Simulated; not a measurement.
Species: the strontium ion Sr21+. Configuration: [Ne] 3s2 3p5. Calculated with a radial shooting solver on a logarithmic mesh with Libxc functionals: non-relativistic Kohn-Sham, PBE, spin-unpolarised, spherical densities, point nucleus; relativity is left out, which matters for an element this heavy.

Normalised radial functions P(r) = r R(r), r in bohr:

r,3s
0.002562,0.1608
0.003205,0.1962
0.004009,0.2377
0.004976,0.2839
0.006225,0.3377
0.007788,0.3963
0.009666,0.4546
0.01209,0.5123
0.01513,0.5594
0.01893,0.5846
0.02349,0.5743
0.02939,0.5104
0.03677,0.3752
0.04563,0.1664
0.05709,-0.1275
0.07142,-0.4695
0.08936,-0.7911
0.1109,-0.9830
0.1387,-0.9423
0.1736,-0.5748
0.2154,0.0690
0.2695,0.8679
0.3372,1.5120
0.4218,1.7294
0.5236,1.4744
0.655,0.9335
0.8195,0.4269
1.017,0.1396
1.272,0.0277

3s: eigenvalue -1022.2 eV, 2 radial nodes at r = 0.0521, 0.211 bohr, <r> = 0.444 bohr, 90 % of the charge inside 0.645 bohr.

Time and hardware: the calculation behind this needed 0.07 s of wall time on one thread (processor not recorded).
